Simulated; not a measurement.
Breaking the B1–H2 bond in BH3Se (SMILES B[SeH]) (multiplicity 1 held, fragments rigid). Energies count from the point at 1.186 Å.
Geometry at that point (charge 0, multiplicity 1):
```xyz
5

B      0.4501    -0.0398    -1.5025
H     -0.2892    -0.5600    -2.2704
H      1.4866     0.4372    -1.8194
Se    -0.1317    -0.0109     0.3152
H      1.0302     0.6917     0.8871
```

Restricted levels (R-, RO-) in cc, def2 and unpolarised 6-31G sets keep to the state of the molecule at rest. U- levels take the lowest unrestricted solution at each point, which mixes spins at long bonds. Active spaces are followed from a long bond inwards. Levels need not reach the same state.

Frozen-core correlation. Filled d and f shells under p-block atoms count as core.

Codes used: the program with Gaussian orbitals. Values without a source in brackets are computed.

```csv
level,energy at R = 3.795 Å (kJ/mol)
R-MP2/cc-pVDZ,___
U-MP2/cc-pVDZ,434.7
U-SCS-MP2/cc-pVDZ,444.1
R-CCSD/cc-pVDZ,479.3
R-CCSD(T)/cc-pVDZ,407.9
"CASSCF(2,2)/cc-pVDZ",402.4
"FIC-NEVPT4(SD) on CASSCF(2,2)/cc-pVDZ",440.5
"FIC-MRCISD on CASSCF(2,2)/cc-pVDZ",437.8
"FIC-MRCISD+Q on CASSCF(2,2)/cc-pVDZ",441.6
```

At this long bond restricted coupled cluster fails: R-CCSD ends too high and R-CCSD(T) too low beside the NEVPT4 and MRCISD values (437.8 to 441.6 kJ/mol), so neither gives the bond's true energy.

**Question.** Fill in the missing entries.

**Answer.** 
- R-MP2/cc-pVDZ, energy at R = 3.795 Å (kJ/mol): 587.7

Doubts at one or more of the structures used: a restricted determinant that unrestricted orbitals would lower (R-MP2/cc-pVDZ, R-CCSD/cc-pVDZ, R-CCSD(T)/cc-pVDZ); a spin-contaminated determinant (U-MP2/cc-pVDZ, U-SCS-MP2/cc-pVDZ); other coupled-cluster roots lie near (R-CCSD/cc-pVDZ, R-CCSD(T)/cc-pVDZ); T1 above 0.05 (R-CCSD/cc-pVDZ, R-CCSD(T)/cc-pVDZ).
